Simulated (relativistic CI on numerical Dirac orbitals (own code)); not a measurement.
**Line list: Electric-dipole lines, Mc LI**

Computed by Dirac-Coulomb-Breit CI, orbitals from a KLI potential per configuration, a model potential for QED, unscaled Slater integrals (own radial code, finite nucleus).

Configurations in the expansion (outside the closed core [Kr] 4d10): 4f14.5s2.5p3, 4f14.5s2.5p2.5d, 4f14.5s.5p4, 4f14.5s2.5p.5d2, 4f14.5p5, 4f14.5s2.5p2.5f, 4f14.5s.5p3.5d, 4f14.5s2.5p2.5g, 4f14.5s2.5p.5f2, 4f14.5s.5p3.5f, 4f14.5p3.5d2, 4f12.5s2.5p5, 4f14.5s2.5p.5d.5f, 4f14.5s.5p3.5g, 4f14.5s2.5p2.6s, 4f14.5s2.5p.5g2. Levels of other configurations are missing.

```
λ vac (nm)                         Lower                           Upper   A (s⁻¹)  log gf  S velocity/length
    2.3903    4f14.5s2.5p2.5d 2D_3/2 [2]    4f14.5s2.5p.5d2 2D°_3/2 [48]  2.04e+13    0.84               0.94
    2.3953  4f14.5s2.5p2.5f 2F°_7/2 [11]  4f14.5s2.5p.5d.5f 2D_5/2 [153]  1.42e+13    0.86               0.88
    2.4007    4f14.5s2.5p2.5d 2D_5/2 [3]    4f14.5s2.5p.5d2 2P°_3/2 [56]  1.38e+13    0.68               0.94
    2.4057      4f14.5s2.5p3 2P°_3/2 [1]     4f14.5s2.5p2.5d 2D_3/2 [17]  1.49e+13    0.71               1.01
    2.4105      4f14.5s2.5p3 2P°_3/2 [1]     4f14.5s2.5p2.5d 2D_5/2 [16]  1.17e+13    0.79               1.00
    2.4157  4f14.5s2.5p2.5f 2F°_7/2 [11]  4f14.5s2.5p.5d.5f 2G_9/2 [151]  1.27e+13    1.05               0.94
    2.4181  4f14.5s2.5p2.5f 2F°_7/2 [11]  4f14.5s2.5p.5d.5f 2F_7/2 [149]  1.37e+13    0.98               0.91
    2.4182    4f14.5s2.5p2.5d 2D_5/2 [3]    4f14.5s2.5p.5d2 2F°_7/2 [55]  1.27e+13    0.95               0.94
    2.4190    4f14.5s2.5p2.5d 2D_5/2 [3]    4f14.5s2.5p.5d2 4D°_5/2 [54]  1.36e+13    0.85               0.93
    2.4231      4f14.5s2.5p3 2D°_5/2 [5]     4f14.5s2.5p2.5d 2F_7/2 [85]  8.41e+12    0.77               0.99
    2.4269        4f14.5s.5p4 4P_5/2 [7]    4f14.5s.5p3.5d 4D°_7/2 [122]  7.53e+12    0.73               0.93
    2.4270  4f14.5s2.5p2.5f 2F°_5/2 [10]  4f14.5s2.5p.5d.5f 4H_7/2 [137]  1.21e+13    0.93               0.94
    2.4309        4f14.5s.5p4 4P_5/2 [7]    4f14.5s.5p3.5d 4P°_5/2 [121]  9.70e+12    0.71               0.92
    2.7289      4f14.5s2.5p3 2P°_3/2 [1]          4f14.5s.5p4 2P_3/2 [9]  6.30e+12    0.45               1.00
    2.7345    4f14.5s2.5p2.5d 2D_3/2 [2]     4f14.5s.5p3.5d 2F°_5/2 [33]  6.79e+12    0.66               0.91
    2.7764    4f14.5s2.5p2.5d 2D_5/2 [3]     4f14.5s.5p3.5d 4D°_7/2 [41]  3.93e+12    0.56               0.91
    4.9486      4f14.5s2.5p3 4S°_3/2 [4]     4f14.5s2.5p2.5d 4P_5/2 [23]  2.09e+12    0.66               0.97
    5.0210      4f14.5s2.5p3 2D°_5/2 [5]     4f14.5s2.5p2.5d 2F_7/2 [24]  2.00e+12    0.78               0.98
    5.0948   4f14.5s2.5p2.5d 2F_7/2 [24]    4f14.5s2.5p2.5f 2G°_9/2 [80]  2.92e+12    1.06               0.92
    5.2501    4f14.5s2.5p2.5d 2D_5/2 [3]    4f14.5s2.5p2.5f 2F°_7/2 [11]  1.10e+12    0.56               1.02
```

Terms are leading LS components. Brackets give the number of a level in order of energy, since labels repeat. The list gives strong lines, with weight on those to low levels, among the lowest 200 of 872 levels, so that lines to higher ones, which can be the strongest, are missing. Levels whose partners in the same complex of configurations lie outside the list can be far off, and so can their lines. Rates are taken at the computed energies, electric ones in the length gauge. A velocity-to-length ratio far from 1 marks an uncertain rate.

At this charge energies of transitions that change n are usually good to better than 1 %, and those within a shell (Δn = 0) to a few per cent.

Task: From the table, what is the radiative lifetime of 4f14.5s2.5p.5d2 2D°_3/2?

Result: The listed rates from this level add up to about 2.04e+13 s⁻¹, 99 % of its decay; with all channels τ = 4.88e-14 s.

LS names give the leading component of a level, which can be under half, so a name can repeat, a term be missing and a line seem to break the LS rules.

Run time: the calculation behind this took 1.5 s (wall time) on one thread (processor not recorded).
